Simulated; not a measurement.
Cartesian coordinates (Å):
```xyz
29

Si     0.9943     1.3464     0.3940
Al     0.8262    -0.1910    -1.8540
Al    -0.5135    -1.0035     0.3118
Al    -1.3054     1.1498    -1.0606
Al     0.8221    -0.1826     2.5130
Al    -0.5149     3.4038     0.2784
Al     3.0833     1.1407    -1.0618
Al     0.8582     2.5908    -2.0746
Al     2.1722    -1.0500     0.3368
Al    -1.3562     1.1682     1.6490
Al     0.8264     2.6191     2.7244
Al     2.3700     3.5747     0.3273
Al     3.2206     1.1158     1.8318
N      1.1620    -1.1852    -3.7031
H      1.9489    -1.8307    -3.5830
H      0.3805    -1.6994    -4.1210
H      1.4589    -0.4596    -4.3640
N     -1.6234    -2.8164     0.3949
H     -2.3344    -2.7525     1.1292
H     -2.0958    -3.0407    -0.4853
H     -0.9982    -3.5938     0.6264
N     -3.1176     1.5100    -2.1121
H     -2.9112     2.2377    -2.8036
H     -3.5603     0.7231    -2.5956
H     -3.7913     1.9022    -1.4475
N      0.9638    -1.0788     4.4322
H      0.0964    -0.9905     4.9699
H      1.2486    -2.0626     4.4257
H      1.6895    -0.5452     4.9217
```
Charge 0, spin multiplicity 1.

The numbers are results of an electronic-structure code with frozen-core CCSD(T)/def2-SVP // B3LYP-D3(BJ)/def2-SVP, not measurements. The restricted HF reference is unstable towards unrestricted orbitals.

| Property | Value |
|---|---|
| HF energy | -3415.56373 Ha |
| MP2 correlation energy | -1.88953 Ha |

### Question
Estimate the CCSD correlation energy, the (T) correction, the total energy and the T1 diagnostic.

### Answer

- CCSD correlation energy: -1.82675 Ha
- (T) correction: -0.14422 Ha
- CCSD(T) total energy: -3417.53470 Ha
- T1 diagnostic: 0.022
